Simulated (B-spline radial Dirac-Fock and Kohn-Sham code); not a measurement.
Model: multi-electron Dirac-Fock with separately optimised hole states, Breit and Lamb-shift corrections added in first order. Program: a radial B-spline solver. No correlation.

**Question.** Identify the element and charge state from the binding energies below (tabulated ground configuration; the least bound level is included).

```
level  binding energy (eV)
2p3/2               6557.4
3p3/2               1459.5
3d3/2               1151.6
3d5/2               1127.7
4d3/2                224.1
   5s                122.8
   4f                91.73
```

**Answer.** Pm⁶⁺: Z = 61 with 55 electrons, [Kr] 4d10 4f3 5s2 5p4.

**Question.** Identify the element and charge state from the binding energies below (tabulated ground configuration; the least bound level is included).

```
level  binding energy (eV)
   1s             128970.6
2p1/2              26895.2
2p3/2              22435.4
3p1/2               9485.1
3d5/2               7619.4
   4s               4803.9
   4p               4399.0
```

**Answer.** Am⁶³⁺: Z = 95 with 32 electrons, [Ar] 3d10 4s2 4p2. The hydrogen-like estimate √(E/Ry) = 97.4 for the K level lies 2.4 above Z (screening lowers it, relativity raises it); the outermost level, at 4399.0 eV, points to the charge.

Values without a named source are computed, but for edge energies of neutral atoms, which are taken from tables.
